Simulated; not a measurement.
Starting geometry of a relaxation: BeFCl, start shape: linear.

```xyz
3

Be     0.0000     0.0000     0.1534
F      0.0000     0.0000     1.7178
Cl     0.0000     0.0000    -1.8712
```
Charge 0, spin multiplicity 1.

The numbers are results of PBE/def2-TZVP, restricted, not measurements.

After 6 energy evaluations the energy has fallen by 16.6 kcal/mol and the intended bonds are there, in a shape that is linear. The end point (C∞v): minimum.

Final distances Be1–F2 1.385 Å, Be1–Cl3 1.814 Å; angles at Be1 180°.

Bonds are judged by distance (1.2 times the sum of covalent radii, 1.32 for bridging hydrogen, 1.5 where pieces are held stiffly; atoms across a flat four-ring of two O, N, S or halogen bridges, and doubly bridged s-block atoms, are not joined).
